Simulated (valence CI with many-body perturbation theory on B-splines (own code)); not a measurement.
Results of a calculation; reference values are marked as such.
## Level structure of Th85+

Level of theory: valence CI with perturbative core correlation (CI+MBPT): three valence electrons over a frozen Dirac-Fock core [He], a basis of 9 s, 9 p, 8 d, 6 f, 3 g, 1 h functions for each j, with the one-electron correlation potential Σ1 (screened to all orders), the two-electron term Σ2, the three-electron term Σ3, Breit, model QED; selected single and double excitations, second order for the rest, scaled by the run's own slope (own B-spline code, finite nucleus).

The last digits are not significant, and no measured levels were compared; by estimate large intervals hold to a few tenths of a per cent, small ones and those within an open d or f shell to about a per cent.

Levels 1 to 43 of 43, with energies above the lowest level, (2s^2 2p1/2) J=1/2. "Leading %" is the weight of the configuration and term that name the level; weights of strongly mixed levels are sums over their largest components and can fall short, so below about 35 % the name and the second component can differ from the true leading terms, or belong to a minority configuration. In the jj column 3d3/2^4 stands for four electrons in 3d with j = 3/2.

| No. | Configuration | Term | J | E (eV) | Leading % | Leading jj | g |
| --- | --- | --- | --- | --- | --- | --- | --- |
| 1 | 2s2 2p | 2P° | 1/2 | 0 | 100 | 2s^2 2p1/2 (100 %) | 0.585 |
| 2 | 2s 2p2 | 4P | 1/2 | 388 | 47 | 2s 2p1/2^2 (100 %) | 1.961 |
| 3 | 2s2 2p | 2P° | 3/2 | 3671 | 99 | 2s^2 2p3/2 (99 %) | 1.278 |
| 4 | 2s 2p2 | 4P | 3/2 | 3946 | 89 | 2s 2p1/2 2p3/2 (100 %) | 1.592 |
| 5 | 2s 2p2 | 2D | 5/2 | 3990 | 65 | 2s 2p1/2 2p3/2 (100 %) | 1.275 |
| 6 | 2s 2p2 | 2P | 1/2 | 4091 | 68 | 2s 2p1/2 2p3/2 (100 %) | 1.276 |
| 7 | 2s 2p2 | 2D | 3/2 | 4091 | 60 | 2s 2p1/2 2p3/2 (100 %) | 0.959 |
| 8 | 2p3 | 2P° | 3/2 | 4488 | 49 | 2p1/2^2 2p3/2 (99 %) | 1.285 |
| 9 | 2s 2p2 | 4P | 5/2 | 7635 | 65 | 2s 2p3/2^2 (100 %) | 1.401 |
| 10 | 2s 2p2 | 2S | 1/2 | 7780 | 67 | 2s 2p3/2^2 (100 %) | 1.906 |
| 11 | 2s 2p2 | 2P | 3/2 | 7780 | 57 | 2s 2p3/2^2 (100 %) | 1.150 |
| 12 | 2p3 | 4S° | 3/2 | 8091 | 56 | 2p1/2 2p3/2^2 (100 %) | 1.417 |
| 13 | 2p3 | 2D° | 5/2 | 8112 | 100 | 2p1/2 2p3/2^2 (100 %) | 1.140 |
| 14 | 2p3 | 2P° | 1/2 | 8191 | 100 | 2p1/2 2p3/2^2 (100 %) | 0.585 |
| 15 | 2p3 | 2P° | 3/2 | 11819 | 51 | 2p3/2^3 (100 %) | 1.272 |
| 16 | 2s2 3s | 2S | 1/2 | 17069 | 98 | 2s^2 3s (98 %) | 1.969 |
| 17 | 2s2 3p | 2P° | 1/2 | 17193 | 97 | 2s^2 3p1/2 (97 %) | 0.642 |
| 18 | 2s 2p 3s | 4P° | 1/2 | 17330 | 86 | 2s 2p1/2 3s (99 %) | 2.343 |
| 19 | 2s 2p 3s | 4P° | 3/2 | 17363 | 57 | 2s 2p1/2 3s (100 %) | 1.499 |
| 20 | 2s 2p 3s | 2P° | 1/2 | 17407 | 96 | 2s 2p1/2 3s (99 %) | 0.645 |
| 21 | 2s 2p 3p | 4D | 1/2 | 17434 | 72 | 2s 2p1/2 3p1/2 (100 %) | 0.239 |
| 22 | 2s 2p 3p | 4D | 3/2 | 17466 | 38 | 2s 2p1/2 3p1/2 (100 %) | 1.054 |
| 23 | 2s 2p 3p | 4P | 1/2 | 17534 | 44 | 2s 2p1/2 3p1/2 (99 %) | 1.869 |
| 24 | 2p2 3s | 4P | 1/2 | 17785 | 44 | 2p1/2^2 3s (98 %) | 1.971 |
| 25 | 2p2 3p | 2P° | 1/2 | 17880 | 47 | 2p1/2^2 3p1/2 (98 %) | 0.632 |
| 26 | 2s2 3p | 2P° | 3/2 | 18277 | 98 | 2s^2 3p3/2 (98 %) | 1.310 |
| 27 | 2s2 3d | 2D | 3/2 | 18349 | 98 | 2s^2 3d3/2 (98 %) | 0.776 |
| 28 | 2s 2p 3p | 4P | 3/2 | 18536 | 31 | 2s 2p1/2 3p3/2 (100 %) | 1.376 |
| 29 | 2s 2p 3p | 2D | 5/2 | 18569 | 43 | 2s 2p1/2 3p3/2 (94 %) | 1.285 |
| 30 | 2s 2p 3p | 2D | 3/2 | 18579 | 42 | 2s 2p1/2 3p3/2 (100 %) | 1.229 |
| 31 | 2s 2p 3p | 2P | 1/2 | 18583 | 45 | 2s 2p1/2 3p3/2 (100 %) | 1.339 |
| 32 | 2s 2p 3d | 4F° | 3/2 | 18594 | 67 | 2s 2p1/2 3d3/2 (100 %) | 0.577 |
| 33 | 2s2 3d | 2D | 5/2 | 18622 | 93 | 2s^2 3d5/2 (93 %) | 1.184 |
| 34 | 2s 2p 3d | 2F° | 5/2 | 18631 | 37 | 2s 2p1/2 3d3/2 (100 %) | 0.976 |
| 35 | 2s 2p 3d | 2P° | 3/2 | 18651 | 30 | 2s 2p1/2 3d3/2 (100 %) | 1.113 |
| 36 | 2s 2p 3d | 4D° | 1/2 | 18655 | 52 | 2s 2p1/2 3d3/2 (100 %) | 0.448 |
| 37 | 2s 2p 3d | 4P° | 5/2 | 18873 | 32 | 2s 2p1/2 3d5/2 (100 %) | 1.286 |
| 38 | 2s 2p 3d | 2F° | 7/2 | 18908 | 42 | 2s 2p1/2 3d5/2 (100 %) | 1.203 |
| 39 | 2s 2p 3d | 2P° | 3/2 | 18921 | 36 | 2s 2p1/2 3d5/2 (91 %) | 1.144 |
| 40 | 2s 2p 3d | 2F° | 5/2 | 18922 | 44 | 2s 2p1/2 3d5/2 (100 %) | 1.073 |
| 41 | 2p2 3p | 2P° | 3/2 | 18987 | 33 | 2p1/2^2 3p3/2 (90 %) | 1.298 |
| 42 | 2p2 3d | 2D | 3/2 | 19037 | 44 | 2p1/2^2 3d3/2 (98 %) | 0.774 |
| 43 | 2p2 3d | 2D | 5/2 | 19318 | 37 | 2p1/2^2 3d5/2 (99 %) | 1.178 |

The ionisation energy to 2s2 1S_0 of the next ion comes out as 29961 eV (NIST: 29970 ± 220 eV (theoretical)). All 43 levels together are meant to be complete up to 19326 eV.

Cost: the run behind this took 8.8 s of wall time on one thread of Arm Neoverse V2. The host was shared with other jobs.
